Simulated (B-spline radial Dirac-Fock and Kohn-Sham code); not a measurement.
## Electron momentum distribution of Bk⁶⁴⁺: Compton profiles

System: the Bk⁶⁴⁺ ion in the configuration [Ar] 3d10 4s2 4p3.

Method: the impulse approximation on relativistic Hartree-Fock (Dirac-Fock) wave functions, averaged over the configuration. Computed with a radial atomic solver. pz is in atomic units of momentum; subshell profiles are per electron, for a selection of subshells; open shells are spread over both j values by their weights.

```
  pz   J total   J 1s1/2   J 3p3/2   J 4p3/2
   0     1.026   0.00681    0.0342    0.0606
0.65     1.022   0.00681    0.0342    0.0606
0.94     1.017   0.00681    0.0342    0.0606
 1.4     1.007   0.00681    0.0342    0.0604
   2    0.9876   0.00681    0.0342    0.0600
 2.9    0.9486   0.00680    0.0341    0.0580
 4.2    0.8764   0.00679    0.0336    0.0516
 6.1    0.7604   0.00676    0.0320    0.0355
 8.9    0.6177   0.00669    0.0268    0.0139
  13    0.4711   0.00655    0.0160   0.00668
  19    0.2928   0.00627   0.00481   0.00434
  27    0.1523   0.00578   0.00166  0.000778
  40   0.06256   0.00483   0.00138  0.000487
  58   0.02371   0.00351  0.000518  0.000204
  84  0.008743   0.00205  9.70e-05  3.83e-05
 120  0.003216  0.000962  1.32e-05  5.15e-06
```

J(0) = 1.026. The 4s1/2 subshell gives the largest part, 17 %.

Mean momentum ⟨p⟩ by subshell (a.u.): 1s1/2 124, 2s1/2 44.0, 2p1/2 56.8, 2p3/2 44.1, 3s1/2 22.1, 3p1/2 26.2, 3p3/2 22.5, 3d3/2 26.8, 3d5/2 25.8, 4s1/2 13.7, 4p1/2 15.4, 4p3/2 14.0.
